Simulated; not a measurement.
`C[O][SnH]([SH])[O]C` → `C[O]`• + `C[O][SnH][SH]`•  (homolysis of the O–Sn bond)

Program: an electronic-structure code. Geometries: PBE0-D4/def2-TZVP. ΔE: electronic, gas phase. CBS: MP2 limit from def2 TZ/QZ plus the TZ coupled-cluster correction, frozen cores. Functionals use def2-TZVPP. B3LYP here is the variant with VWN-RPA as its local correlation; programs differ in this. No spin–orbit coupling; open shells (•) take unrestricted orbitals. def2 core potentials past Kr. For Sn outer-core shells are correlated without core-valence functions, which leaves a few kJ/mol of doubt a bond. Each species was taken in one conformer, which may not be the lowest.

**Question.** What is ΔE at CCSD(T)/CBS? (Estimate.)

**Answer.** The calculation gave: +362.3 kJ/mol.

**Question.** What do these levels give: PBE-D4, r2SCAN-D4, PBE0-D4, B3LYP-D4, ωB97M-V, B2PLYP, PBE0, HF/def2-TZVPP, CCSD(T)/def2-TZVPP, MP2/def2-QZVPP, HF/CBS(def2), MP2/CBS(def2)? (An estimate is asked.)

**Answer.** The program gave: PBE-D4 307.6, r2SCAN-D4 304.4, PBE0-D4 313.3, B3LYP-D4 304.9, ωB97M-V 332.4, B2PLYP 321.3, PBE0 303.7, HF/def2-TZVPP 211.2, CCSD(T)/def2-TZVPP 343.5, MP2/def2-QZVPP 393.9, HF/CBS(def2) 212.5, MP2/CBS(def2) 401.5 kJ/mol.

Largest T1 diagnostic among the species: 0.019.

In def2-TZVPP, CCSD(T) changes the Hartree–Fock value by +132.3 kJ/mol (the triples alone add +11.6 kJ/mol) and MP2 changes it by +171.5 kJ/mol; breaking electron pairs costs correlation energy, which Hartree–Fock lacks. The D4 term adds +16.5 kJ/mol with B3LYP and +9.6 kJ/mol with PBE0; it sums over pairs of atoms, weighted by their polarisabilities, and B3LYP, whose exchange is more repulsive, gets the larger term. From PBE to PBE0 (25 % exact exchange), in def2-TZVPP and without D4, ΔE moves by +6.7 kJ/mol.

Wall-clock times of runs on species here (5 to 14 atoms): PBE-D4/def2-TZVPP single point (3 runs), 2.1 to 8 s each on 2 threads, plus one NVIDIA H100 GPU for one of the runs; PBE0-D4/def2-TZVP relaxation (3 runs), 35 to 54 s each on 2 threads, plus one NVIDIA H100 GPU for 2 of the runs. The processor was AMD EPYC 7R13 (where recorded). Some hosts and some GPUs were shared, and the program was a development build.
